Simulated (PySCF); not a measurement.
Species: Nb(CH2)(CH2SiH3)3, C4H17NbSi3 (singlet state).
Cartesian coordinates in Å at the PBE0-D3(BJ)/def2-SVP level; atoms count from 1:
```xyz
25
C4H17NbSi3 angstrom
Nb     0.062   -0.455    0.540
C     -0.157   -0.277    2.413
H     -0.717   -0.595    3.299
H      0.638    0.477    2.607
C      2.165   -0.600    0.164
Si     3.148    0.992    0.267
H      2.568   -1.306    0.916
H      2.294   -1.044   -0.842
H      2.815    1.891   -0.880
H      2.833    1.720    1.538
H      4.627    0.747    0.247
C     -0.367    1.511   -0.167
Si    -2.161    1.571    0.393
H      0.178    2.358    0.279
H     -0.260    1.540   -1.267
H     -2.612    0.147    0.620
H     -2.308    2.314    1.676
H     -3.087    2.128   -0.642
C     -0.988   -2.024   -0.475
Si    -1.548   -1.590   -2.210
H     -0.291   -2.886   -0.518
H     -1.860   -2.323    0.138
H     -2.530   -0.461   -2.175
H     -0.370   -1.137   -3.020
H     -2.185   -2.737   -2.929
```

Computed, not measured: PySCF 2.14.0, density-fitted response routines, TDDFT CAM-B3LYP/def2-SVPD, vertical, gas phase, core orbitals frozen in the response, def2 core potentials past Kr. Spin–orbit coupling is left out.

Transition dipole moments from the ground state, in atomic units and in the frame of the coordinates above (overall signs are arbitrary), for the states with f of 0.002 or more among the lowest 9:

```json
{"state": "S2", "E (eV)": "3.960", "μx": "0.084", "μy": "0.025", "μz": "-0.575"}
{"state": "S3", "E (eV)": "4.278", "μx": "-0.093", "μy": "0.245", "μz": "0.250"}
{"state": "S4", "E (eV)": "4.331", "μx": "0.187", "μy": "-0.269", "μz": "-0.066"}
{"state": "S6", "E (eV)": "4.715", "μx": "-0.320", "μy": "0.207", "μz": "-0.223"}
{"state": "S7", "E (eV)": "4.774", "μx": "0.305", "μy": "0.070", "μz": "0.068"}
{"state": "S8", "E (eV)": "4.981", "μx": "0.092", "μy": "0.052", "μz": "0.214"}
{"state": "S9", "E (eV)": "5.090", "μx": "0.175", "μy": "-0.228", "μz": "0.066"}
```

Q: Work out the oscillator strengths.

A: f = (2/3) ΔE |μ|² with ΔE in hartree (27.2114 eV).

| state | \|μ\|² (au) | \|μ\| (D) | f |
| --- | --- | --- | --- |
| S2 | 0.339 | 1.48 | 0.033 |
| S3 | 0.131 | 0.92 | 0.014 |
| S4 | 0.112 | 0.85 | 0.012 |
| S6 | 0.195 | 1.12 | 0.022 |
| S7 | 0.103 | 0.81 | 0.012 |
| S8 | 0.057 | 0.61 | 0.007 |
| S9 | 0.087 | 0.75 | 0.011 |

Q: Which bond between heavy atoms lies closest to the direction of the S2 transition dipole?

A: Nb1–C2, at 8° from it; next C19–Si20 at 28°.

Q: What angle do the transition dipoles of S6 and S7 make?

A: |cos θ| = |μa·μb| / (|μa| |μb|) = 0.69, so θ ≈ 46° (taken between 0 and 90°, since the signs are arbitrary).

Q: How is the summed strength of these states shared among x, y and z?

A: (2/3) Σ ΔE μα² gives 0.033 for x, 0.026 for y and 0.052 for z, 0.111 in all.

Q: What peak molar absorption coefficient would the strongest computed level give as a lone Gaussian band 0.5 eV wide at half height?

A: ε(max) = 2.175×10⁸ f / FWHM, with the width in cm⁻¹. S2: 2.175×10⁸ × 0.0329 / 4033 ≈ 1800 L mol⁻¹ cm⁻¹.

Timing: a run of the TDDFT CAM-B3LYP/def2-SVPD calculation behind this (25 atoms in its input) took 5.7 min on one thread of Arm Neoverse N1, with a peak memory of 2 GiB. The host was shared with other jobs.
